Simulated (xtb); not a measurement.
xtb input (GFN2-xTB):

```bash
xtb mol.xyz --gfn 2 --ohess tight --chrg 1 --uhf 1
```
mol.xyz:
```
4

Ta     0.27511514     0.29922111     0.40488074
O      1.54519420    -0.44539636    -0.45465730
O     -0.74177902    -0.82087273     1.31827160
Cl    -1.10713845     1.05692881    -1.19169739
```

End of the output:

```
optimized geometry written to: xtbopt.xyz

           -------------------------------------------------
          | TOTAL ENERGY              -14.063256513279 Eh   |
          | TOTAL ENTHALPY            -14.052330316543 Eh   |
          | TOTAL FREE ENERGY         -14.090094702568 Eh   |
          | GRADIENT NORM               0.000348985058 Eh/α |
          | HOMO-LUMO GAP               2.306502914202 eV   |
           -------------------------------------------------

------------------------------------------------------------------------
------------------------------------------------------------------------
 total:
 SCF:
 ANC optimizer:
 analytical hessian:
```
